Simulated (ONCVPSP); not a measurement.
Am: ONCV pseudisation with LDA (Perdew-Wang 92), scalar-relativistic reference atom.

americium, optimised norm-conserving Vanderbilt (ONCV), made with ONCVPSP 4.0.1 (LDA (Perdew-Wang 92), scalar-relativistic). Core [Xe] 4f14 5d10, reference 5f7 6s2 6p6 7s2. Waves: 6s+7s: rc 1.90 bohr, ncon 4, nbas 8, qcut 8 1/bohr, 2 projectors; 6p: rc 2.45 bohr, ncon 3, nbas 7, qcut 5.7 1/bohr, 2 projectors, debl 0.5 Ha; d scattering state at 0.26 Ha: rc 2.15 bohr, ncon 4, nbas 9, qcut 4 1/bohr, 2 projectors, debl 2.7 Ha; 5f: rc 1.20 bohr, ncon 3, nbas 7, qcut 9.8 1/bohr, 1 projector. Local part: polynomial inside 0.80 bohr (lpopt 5, dvloc0 0 Ha). Core correction: Teter function, fcfact 4.25, rcfact 1.

Is a potential produced?

No. ONCVPSP 4.0.1 stopped with "ERROR pspot: first pseudo wave function has node, program will stop": the optimised pseudo-wave of the first projector has a node, so the radial equation cannot be inverted for a potential. It happened in the s channel.

Timing: the ONCVPSP run behind this lasted 0.29 s of wall time on one thread (processor not recorded).
